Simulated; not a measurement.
The numbers below are computed, except where a source is named.
The astatine ion At59+, configuration [Ar] 3d8.

Level of theory: non-relativistic Kohn-Sham, LB94 model potential, spin-polarised, spherical densities, point nucleus; open shells are filled with parallel spins first (spin-orbit coupling, left out, can overturn this in heavy ions); relativity is left out, which matters for an element this heavy (a radial shooting solver on a logarithmic mesh with Libxc functionals).

Energy parts (hartree):
kinetic: 18216.5909
electron-nucleus: -38919.1285
Hartree: 2737.6815
(The LB94 potential has no energy functional, so no total or exchange-correlation energy is given.)

Orbitals (lengths in bohr, moments of r in powers of bohr; r(90%) holds 90 % of the orbital's charge):
orbital  occ.  eigenvalue (hartree)       <r^4>      <r>      <r^2>  r(90%)
1s up       1             -3274.785   4.492e-07  0.01779  0.0004225  0.0316
1s down     1             -3274.801   4.492e-07  0.01779  0.0004225  0.0316
2s up       1             -668.3398  0.00006986  0.07438   0.006475   0.114
2s down     1             -668.2476  0.00006974  0.07435   0.006470   0.114
2p up       3             -650.4493  0.00004337  0.06275   0.004758   0.101
2p down     3             -650.4189  0.00004330  0.06273   0.004755   0.101
3s up       1             -253.7619    0.002023   0.1812    0.03728   0.262
3s down     1             -253.3767    0.002028   0.1813    0.03732   0.263
3p up       3             -245.6230    0.001737   0.1715    0.03387   0.254
3p down     3             -245.2101    0.001742   0.1716    0.03392   0.254
3d up       5             -231.0979    0.001079   0.1482    0.02540   0.227
3d down     3             -230.6772    0.001081   0.1482    0.02542   0.227

The highest occupied level is 3d down at -6277.0 eV. The density falls to 0.001 e/bohr^3 at r = 0.56 bohr.

Timing: the calculation behind this took 0.17 s on one thread (processor not recorded).
